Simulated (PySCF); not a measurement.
A series of related molecules.

All values: PBE0/pcSseg-1 (PySCF) at GFN2-xTB geometries, gas phase, one conformer each.

Question: Rank by the lowest Hirshfeld charge on any atom, highest value first.
A. `C=C/C(C)=N\[C@@H]([SiH3])C(F)F`
B. `[H]/N=C/[C@H]([SiH3])/N=C(/C)C=C`
C. `C=C/C(C)=N/[C@@H]([SiH3])CC#N`
D. `C(=C)/C(C)=N\[C@@H]([SiH3])OC`
E. `C=C/C(C)=N\[C@H]([SiH3])/C=N\C`
F. `C(/C(C)=N/[C@@H](O[SiH3])[SiH3])=C`

Answer: A (-0.141 e), D (-0.152 e), E (-0.166 e), F (-0.215 e), C (-0.229 e), B (-0.240 e).

Question: Rank by dipole moment, highest first.
A. `[CH2:1]=[CH:2]/[C:3]([CH3:4])=[N:5]\[C@H:6]([SiH3:7])[CH2:8][OH:9]` with C1–C2–C3–C4 -6°, C3–N5–C6–Si7 -87°, N5–C6–C8–O9 -64°, C6–C8–O9–H 54°
B. `[CH2:1]=[CH:2]/[C:3]([CH3:4])=[N:5]/[C@H:6]([SiH3:7])[O:8][SiH3:9]` with C1–C2–C3–C4 7°, C3–N5–C6–Si7 93°, N5–C6–O8–Si9 -80°
C. `[CH:1]#[C:2][C@H:3]([SiH3:4])/[N:5]=[C:6](/[CH3:7])[CH:8]=[CH2:9]` with C2–C3–N5–C6 -151°, N5–C6–C8–C9 -174°
D. `[CH2:1]=[CH:2]/[C:3]([CH3:4])=[N:5]/[C@@H:6]([SiH3:7])[CH2:8][SiH3:9]` with C1–C2–C3–C4 177°, C3–N5–C6–Si7 90°, N5–C6–C8–Si9 58°
E. `[CH2:1]=[CH:2]/[C:3]([CH3:4])=[N:5]\[C@@H:6]([SiH3:7])[CH:8]([F:9])[F:10]` with C1–C2–C3–C4 0°, C3–N5–C6–Si7 90°, N5–C6–C8–F9 -156°
F. `[CH2:1]=[CH:2]/[C:3]([CH3:4])=[N:5]/[C@@H:6]([SiH3:7])[CH2:8][C:9]#[N:10]` with C1–C2–C3–C4 -2°, C3–N5–C6–Si7 89°, N5–C6–C8–C9 180°

Answer: F (4.49 D), E (3.39 D), A (2.91 D), C (2.28 D), D (1.57 D), B (0.92 D).

Question: Rank by LUMO energy, lowest first.
A. `C=C/C(C)=N\[C@H]([SiH3])CO`
B. `C=C/C(C)=N/[C@H](C)[SiH3]`
C. `[SiH3]C/N=C(/C)C=C`

Answer: A (-1.53 eV), C (-1.26 eV), B (-1.02 eV).

All values together:

| SMILES | change | formula | μ (D) | HOMO (eV) | LUMO (eV) | lowest IAO charge (e) | highest IAO charge (e) | lowest Hirshfeld charge (e) | highest Hirshfeld charge (e) |
| --- | --- | --- | --- | --- | --- | --- | --- | --- | --- |
| C=C/C(C)=N\C[SiH3] | parent | C5H11NSi | 1.65 | -6.84 | -1.26 | -0.439 (C) | +0.609 (Si) | -0.147 (N) | +0.315 (Si) |
| C=C/C(C)=N\[C@H]([SiH3])CF | H on C replaced by CH2F | C6H12FNSi | 2.81 | -7.15 | -1.49 | -0.439 (C) | +0.598 (Si) | -0.138 (N) | +0.302 (Si) |
| [H]/N=C/[C@H]([SiH3])/N=C(/C)C=C | H on C replaced by CH=NH | C6H12N2Si | 1.73 | -7.00 | -1.43 | -0.462 (N) | +0.616 (Si) | -0.240 (N) | +0.316 (Si) |
| C=C/C(C)=N/[C@@H]([SiH3])CC#N | H on C replaced by CH2CN | C7H12N2Si | 4.49 | -7.35 | -1.42 | -0.462 (C) | +0.597 (Si) | -0.229 (N) | +0.312 (Si) |
| C=C/C(C)=N\[C@H]([SiH3])CO | H on C replaced by CH2OH | C6H13NOSi | 2.91 | -7.05 | -1.53 | -0.551 (O) | +0.593 (Si) | -0.238 (O) | +0.310 (Si) |
| C=C/C(C)=N/[C@H]([SiH3])O[SiH3] | H on C replaced by OSiH3 | C5H13NOSi2 | 0.92 | -6.82 | -1.16 | -0.664 (O) | +0.866 (Si) | -0.215 (O) | +0.380 (Si) |
| C=C/C(C)=N/[C@@H]([SiH3])C[SiH3] | H on C replaced by CH2SiH3 | C6H15NSi2 | 1.57 | -6.77 | -1.18 | -0.528 (C) | +0.601 (Si) | -0.161 (C) | +0.307 (Si) |
| C=C/C(C)=N/[C@H](C)[SiH3] | H on C replaced by CH3 | C6H13NSi | 1.58 | -6.92 | -1.02 | -0.462 (C) | +0.601 (Si) | -0.136 (N) | +0.310 (Si) |
| C#C[C@H]([SiH3])/N=C(/C)C=C | H on C replaced by ethynyl | C7H11NSi | 2.28 | -7.03 | -1.46 | -0.438 (C) | +0.630 (Si) | -0.138 (N) | +0.319 (Si) |
| C=C/C(C)=N\[C@@H]([SiH3])C(F)F | H on C replaced by CHF2 | C6H11F2NSi | 3.39 | -7.38 | -1.62 | -0.439 (C) | +0.607 (Si) | -0.141 (N) | +0.305 (Si) |
| C=C/C(C)=N\[C@@H]([SiH3])OC | H on C replaced by OCH3 | C6H13NOSi | 1.40 | -6.78 | -1.23 | -0.438 (C) | +0.626 (Si) | -0.152 (N) | +0.309 (Si) |
| C=C/C(C)=N\[C@H]([SiH3])/C=N\C | H on C replaced by CH=NMe | C7H14N2Si | 3.57 | -6.60 | -1.50 | -0.438 (C) | +0.619 (Si) | -0.166 (N) | +0.316 (Si) |

Conformers: `[CH2:1]=[CH:2]/[C:3]([CH3:4])=[N:5]\[CH2:6][SiH3:7]` with C1–C2–C3–C4 7°, C3–N5–C6–Si7 88°; `[CH2:1]=[CH:2]/[C:3]([CH3:4])=[N:5]\[C@H:6]([SiH3:7])[CH2:8][F:9]` with C1–C2–C3–C4 -9°, C3–N5–C6–Si7 -86°, N5–C6–C8–F9 166°; `[H]/[N:9]=[CH:8]/[C@@H:6](/[N:5]=[C:3](\[CH:2]=[CH2:1])[CH3:4])[SiH3:7]` with C1–C2–C3–C4 -3°, C3–N5–C6–Si7 94°, N5–C6–C8–N9 159°; `[CH2:1]=[CH:2]/[C:3]([CH3:4])=[N:5]/[C@@H:6]([SiH3:7])[CH2:8][C:9]#[N:10]` with C1–C2–C3–C4 -2°, C3–N5–C6–Si7 89°, N5–C6–C8–C9 180°; `[CH2:1]=[CH:2]/[C:3]([CH3:4])=[N:5]\[C@H:6]([SiH3:7])[CH2:8][OH:9]` with C1–C2–C3–C4 -6°, C3–N5–C6–Si7 -87°, N5–C6–C8–O9 -64°, C6–C8–O9–H 54°; `[CH2:1]=[CH:2]/[C:3]([CH3:4])=[N:5]/[C@H:6]([SiH3:7])[O:8][SiH3:9]` with C1–C2–C3–C4 7°, C3–N5–C6–Si7 93°, N5–C6–O8–Si9 -80°; `[CH2:1]=[CH:2]/[C:3]([CH3:4])=[N:5]/[C@@H:6]([SiH3:7])[CH2:8][SiH3:9]` with C1–C2–C3–C4 177°, C3–N5–C6–Si7 90°, N5–C6–C8–Si9 58°; `[CH2:1]=[CH:2]/[C:3]([CH3:4])=[N:5]/[C@H:6]([CH3:7])[SiH3:8]` with C1–C2–C3–C4 -2°, C3–N5–C6–C7 -150°; `[CH:1]#[C:2][C@H:3]([SiH3:4])/[N:5]=[C:6](/[CH3:7])[CH:8]=[CH2:9]` with C2–C3–N5–C6 -151°, N5–C6–C8–C9 -174°; `[CH2:1]=[CH:2]/[C:3]([CH3:4])=[N:5]\[C@@H:6]([SiH3:7])[CH:8]([F:9])[F:10]` with C1–C2–C3–C4 0°, C3–N5–C6–Si7 90°, N5–C6–C8–F9 -156°; `[CH2:1]=[CH:2]/[C:3]([CH3:4])=[N:5]\[C@@H:6]([SiH3:7])[O:8][CH3:9]` with C1–C2–C3–C4 11°, C3–N5–C6–Si7 -94°, N5–C6–O8–C9 76°; `[CH2:1]=[CH:2]/[C:3]([CH3:4])=[N:5]\[C@H:6]([SiH3:7])/[CH:8]=[N:9]\[CH3:10]` with C1–C2–C3–C4 7°, C3–N5–C6–Si7 -100°, N5–C6–C8–N9 -159°.

Q: Give the shifts from the parent, `C=C/C(C)=N\C[SiH3]`.

A: 
| SMILES | change in μ (D) | change in HOMO (eV) | change in LUMO (eV) |
| --- | --- | --- | --- |
| C=C/C(C)=N\[C@H]([SiH3])CF | +1.16 | -0.31 | -0.23 |
| [H]/N=C/[C@H]([SiH3])/N=C(/C)C=C | +0.08 | -0.16 | -0.17 |
| C=C/C(C)=N/[C@@H]([SiH3])CC#N | +2.84 | -0.51 | -0.16 |
| C=C/C(C)=N\[C@H]([SiH3])CO | +1.26 | -0.21 | -0.27 |
| C=C/C(C)=N/[C@H]([SiH3])O[SiH3] | -0.73 | +0.02 | +0.10 |
| C=C/C(C)=N/[C@@H]([SiH3])C[SiH3] | -0.08 | +0.07 | +0.08 |
| C=C/C(C)=N/[C@H](C)[SiH3] | -0.07 | -0.08 | +0.24 |
| C#C[C@H]([SiH3])/N=C(/C)C=C | +0.63 | -0.19 | -0.20 |
| C=C/C(C)=N\[C@@H]([SiH3])C(F)F | +1.74 | -0.54 | -0.36 |
| C=C/C(C)=N\[C@@H]([SiH3])OC | -0.25 | +0.06 | +0.03 |
| C=C/C(C)=N\[C@H]([SiH3])/C=N\C | +1.92 | +0.24 | -0.24 |

Timing: 12 timed runs behind this (PBE0/pcSseg-1 NMR shielding; inputs of 18 to 24 atoms) took 32 s to 2 min of wall time each (median 71 s), on one thread of Arm Neoverse N1 or Arm Neoverse V2. The hosts were shared, so the times are rough.
